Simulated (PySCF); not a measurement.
## Electric field gradients of `[H][Pd]([H])(<-[C-]#[N+]C)<-[C-]#[N+]C`, C₄H₈N₂Pd

Geometry:
```tsv
atom	x (Å)	y (Å)	z (Å)
Pd1	0.005	-0.005	0.002
H2	1.638	-0.009	-0.005
C3	0.007	1.923	-0.006
N4	0.007	3.091	-0.012
C5	0.001	4.494	-0.021
H6	0.823	4.874	-0.645
H7	0.132	4.876	1.002
H8	-0.954	4.869	-0.419
H9	-1.627	-0.002	0.010
C10	-0.001	-1.933	0.009
N11	-0.007	-3.101	0.016
C12	-0.012	-4.504	0.028
H13	-0.077	-4.887	-1.001
H14	-0.878	-4.876	0.595
H15	0.910	-4.886	0.491
```

[PySCF 2.14.0: field gradients with picture change; PBE0/pcSseg-1 (x2c-TZVPall-2c with s functions decontracted on Pd), spin–orbit X2C-1e with SNSO screening, no solvent, Gaussian nuclear model, PBE0-D3(BJ)/def2-SVP geometry]

Quadrupole moments (barn): 105Pd 0.66, 14N 0.02044. Density functionals give field gradients at transition metals only roughly, most of all for d10 centres.

Problem. Give Vzz, the asymmetry η and eQq/h.

Solution. 
```
nucleus   atoms  Vzz (au)     η  eQq/h (MHz)
  105Pd     Pd1    -1.821  0.86       -282.3
    14N  N4/N11     0.256  0.90         1.23
```

Problem. What do the heavy atoms' gradients become without picture change?

Solution. 
| atoms | with picture change | without |
| --- | --- | --- |
| Pd1 | -1.821 | 2.200 |

Vzz in au. Without picture change the untransformed operator acts on decoupled orbitals, whose amplitude near the nucleus is too large.

Cost: the PySCF run behind this (15 atoms in its input) needed 6.7 min (wall time) on one thread of Arm Neoverse N1, with a peak memory of 1.6 GiB. The host was shared, so the time is rough.
